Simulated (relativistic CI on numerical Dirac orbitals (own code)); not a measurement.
Radial Dirac CI calculation of Rn VII: levels, rates and radial parameters.

Command:

```sh
python run_levels.py task.json out
```

Input:

```
atom Rn  Z=86  charge=6  electrons=80
nucleus A=222  rms_radius_fm=5.6915
hamiltonian dirac-coulomb  breit=on  qed=on  c_scale=1
orbitals kli  potential=per-configuration
slater_scale 1
correlation none
mixing on
configurations
  [Xe] 4f14 5d10 6s2
  [Xe] 4f14 5d10 6s 6p
  [Xe] 4f14 5d10 6p2
  [Xe] 4f14 5d10 6s 6d
  [Xe] 4f14 5d10 5f2
  [Xe] 4f14 5d10 6s 6f
  [Xe] 4f14 5d10 6d2
  [Xe] 4f14 5d10 5f 6s
  [Xe] 4f14 5d10 5f 6p
  [Xe] 4f14 5d10 6s 6g
  [Xe] 4f14 5d10 6s 7s
  [Xe] 4f14 5d9 5f 6s2
  [Xe] 4f14 5d10 6p 6d
  [Xe] 4f14 5d8 6s2 6p2
  [Xe] 4f14 5d10 6s 7p
  [Xe] 4f14 5d9 6s2 6p
  [Xe] 4f14 5d9 6s 6p2
  [Xe] 4f14 5d10 6f2
  [Xe] 4f14 5d10 5f 6d
  [Xe] 4f14 5d10 5g2
  [Xe] 4f14 5d10 6p 6f
  [Xe] 4f14 5d10 6s 7d
  [Xe] 4f14 5d9 5g 6s2
  [Xe] 4f14 5d10 6s 8s
  [Xe] 4f14 5d10 5g 6p
  [Xe] 4f14 5d10 5g 6s
  [Xe] 4f14 5d10 6s 8p
  [Xe] 4f14 5d8 5f2 6s2
  [Xe] 4f14 5d10 6g2
  [Xe] 4f14 5d9 5f 6s 6p
  [Xe] 4f14 5d10 6p 6g
  [Xe] 4f14 5d10 6s 8d
  [Xe] 4f14 5d9 6s 6p 6d
  [Xe] 4f14 5d8 6s2 6d2
  [Xe] 4f14 5d10 5f 6f
  [Xe] 4f14 5d9 6s2 7s
  [Xe] 4f14 5d9 6s2 6d
  [Xe] 4f14 5d10 5f 5g
  [Xe] 4f14 5d10 6d 6f
  [Xe] 4f14 5d10 5g 6d
end
```

Hardware: one thread of Neoverse-V1, on a shared host. Rates were computed among at most 200 levels.

(1) How large is the problem, and how long does it take?

Results:

(1) 1686 determinants at the lowest M give 1686 levels; 384 SCF iterations in all; about 5.9 s of CPU and 0.13 GiB at the peak.
